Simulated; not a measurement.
Values are calculated unless marked as measured or tabulated.
In3+, 46 electrons, occupied as [Kr] 4d9 4f1 (not the ground configuration). Code: a radial shooting solver on a logarithmic mesh with Libxc functionals. Model: Dirac Kohn-Sham, BP86, spin-unpolarised, spherical densities, point nucleus; open shells are shared between the two j in proportion to 2j + 1.

X-ray form factor f0, the Fourier transform of the density (f0(0) = 46):

| sin(theta)/lambda (1/angstrom) | f0 (electrons) |
|---|---|
| 0.05 | 45.327 |
| 0.1 | 43.684 |
| 0.15 | 41.594 |
| 0.2 | 39.241 |
| 0.25 | 36.709 |
| 0.3 | 34.130 |
| 0.4 | 29.344 |
| 0.5 | 25.478 |
| 0.6 | 22.572 |
| 0.8 | 18.727 |
| 1 | 16.034 |
| 1.25 | 13.087 |
| 1.5 | 10.514 |
| 2 | 7.121 |

The run behind this needed 0.3 s on one thread (processor not recorded).
